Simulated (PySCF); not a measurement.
GaI3 (SMILES [I][Ga]([I])[I]), singlet, at a GFN2-xTB geometry (such geometries of metal compounds can be far from the true shape) (core potentials on I), with bond 3-1 at 1.25 times its length.

The PySCF input:
```python
from pyscf import gto, scf

mol = gto.M(
    atom='''
Ga    0.00000000    0.00000000   -0.00000000
I    -2.05971396   -1.43007518   -0.04666271
I     0.01959121    2.76861768   -1.47039128
I     2.04404099   -0.78481896    1.22297573
''',
    basis='def2-svp',
    ecp={'I': 'def2-svp'},
    verbose=4,
)

mf = scf.RHF(mol)
mf.kernel()
mo_i, mo_e, stable_i, stable_e = mf.stability(internal=True, external=True, return_status=True, nroots=6, tol=1e-6)
print('internally stable:', stable_i, ' externally stable:', stable_e)
if not stable_e:
    umf = mf.to_uhf() if not hasattr(mf, 'xc') else mf.to_uks()
    umf.scf_summary = {}
    umf.kernel(umf.make_rdm1(mo_e, umf.mo_occ))
mf.analyze()
```

### Question
What does this run give for the number of basis functions, nuclear repulsion energy, dipole moment, HOMO energy, HOMO-LUMO gap?

### Answer

The number of basis functions is 110, the nuclear repulsion energy is 669.0919 Eh and the dipole moment is 3.18 D. The HOMO energy is -9.71 eV and the HOMO-LUMO gap comes out as 8.53 eV.

### Question
Roughly what does it cost on one core?

### Answer
roughly 40 core-seconds.
